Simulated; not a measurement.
All-electron atom: Ge4+ in [Ar] 3d10.

All-electron calculation, scalar-relativistic Kohn-Sham, BLYP, spin-polarised, spherical densities, finite nucleus; Fermi nuclear charge, rms radius 4.0742 fm. Program: a radial shooting solver on a logarithmic mesh with Libxc functionals.

Energy parts (eV):
part                       energy
total                  -57018.329
kinetic                 58055.229
electron-nucleus      -136020.377
Hartree                 23088.706
exchange-correlation    -2141.887

Orbitals (lengths in bohr, moments of r in powers of bohr; r(90%) holds 90 % of the orbital's charge):
orbital	occ.	eigenvalue (eV)	r(90%)
1s	2	-11014.23	0.0840
2s	2	-1421.321	0.325
2p	6	-1248.605	0.300
3s	2	-217.3893	0.933
3p	6	-164.5816	0.992
3d	10	-77.9928	1.21

The highest occupied level is 3d at -77.993 eV. The electron density at the nucleus is 3.207e+04 e/bohr^3 (large components only). Summed over all electrons, <r^2> = 10.70 bohr^2, which gives a Langevin (diamagnetic) susceptibility term of -8.47 x 10^-6 cm^3/mol. The density falls to 0.001 e/bohr^3 at r = 2.36 bohr.

Run on one thread of a shared host, so times are rough (Arm Neoverse N1): 0.2 s of CPU time, 0.2 s wall, 17 iterations on 2189 mesh points.
